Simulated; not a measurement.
Reactions of C4H3F7, SMILES `FC(F)C(F)(C(F)F)C(F)F`.

Program: an electronic-structure code. Geometries: PBE0-D4/def2-TZVP. ΔE: electronic, gas phase. CCSD(T)/CBS adds triple-zeta CCSD(T) − MP2 to the extrapolated MP2 energy (def2 sets, frozen cores). This one scheme is used for every species, atoms too. For atomizations the MP2-based limit and the directly extrapolated one differ by several kJ/mol either way, and by 10 to 25 for some Ge, Se and Sn compounds, so smaller differences from it don't rank the levels. Functionals use def2-TZVPP. No spin–orbit coupling; open shells (•) take unrestricted orbitals. Spin–orbit coupling would lower the free atoms: a little for C, F. Each species was taken in one conformer, which may not be the lowest.

| reaction | CCSD(T)/CBS(def2) (kcal/mol) |
| --- | --- |
| `FC(F)C(F)(C(F)F)C(F)F` → `FCC(F)(C(F)F)C(F)(F)F` | -7.9 |
| `FC(F)C(F)(C(F)F)C(F)F` → `FC(F)CC(F)(F)C(F)(F)F` | -19.7 |
| `FC(F)C(F)(C(F)F)C(F)F` + H–F → `FC(F)C(F)(F)C(F)F` + difluoromethane | ? |
| `FC(F)C(F)(C(F)F)C(F)F` → `FCC(F)(F)C(F)(F)C(F)F` | ? |
| `FC(F)C(F)(C(F)F)C(F)F` → `FC(F)C(F)(F)CC(F)(F)F` | -21.7 |
| `FC(F)C(F)(C(F)F)C(F)F` → 4 C• + 7 F• + 3 H• | 1368.4 |
| `FC(F)C(F)(C(F)F)C(F)F` → `FC(F)[C@H](F)[C@@H](F)C(F)(F)F` | -10.8 |
| `FC(F)C(F)(C(F)F)C(F)F` + H₂O → `OC(F)(C(F)F)C(F)F` + difluoromethane | -0.7 |
| `FC(F)C(F)(C(F)F)C(F)F` → `FC(F)C(F)C(F)(F)C(F)F` | ? |
| `FC(F)C(F)(C(F)F)C(F)F` → `FC(F)C(F)(F)C(F)F` + `[CH]F` | 86.7 |

**Question.** Fill in the missing values. (An estimate is asked.)

**Answer.** The calculation gave: `FC(F)C(F)(C(F)F)C(F)F` + H–F → `FC(F)C(F)(F)C(F)F` + difluoromethane: +4.4 kcal/mol; `FC(F)C(F)(C(F)F)C(F)F` → `FCC(F)(F)C(F)(F)C(F)F`: -1.7 kcal/mol; `FC(F)C(F)(C(F)F)C(F)F` → `FC(F)C(F)C(F)(F)C(F)F`: -3.2 kcal/mol.

Largest T1 diagnostic: 0.018, for `[CH]F`.

Wall-clock times of runs on species here (2 to 14 atoms): PBE0-D4/def2-TZVPP single point (13 runs), 0.15 to 18 s each on 2 to 5 threads, plus one NVIDIA H100 GPU for 9 of the runs; PBE0-D4/def2-TZVP vibrational analysis (13 runs), 0.8 s to 3.5 min each on 2 to 5 threads, plus one NVIDIA H100 GPU for 9 of the runs. The processor was AMD EPYC 7R13 (where recorded). Some hosts and some GPUs were shared with other jobs. The program was a development build.
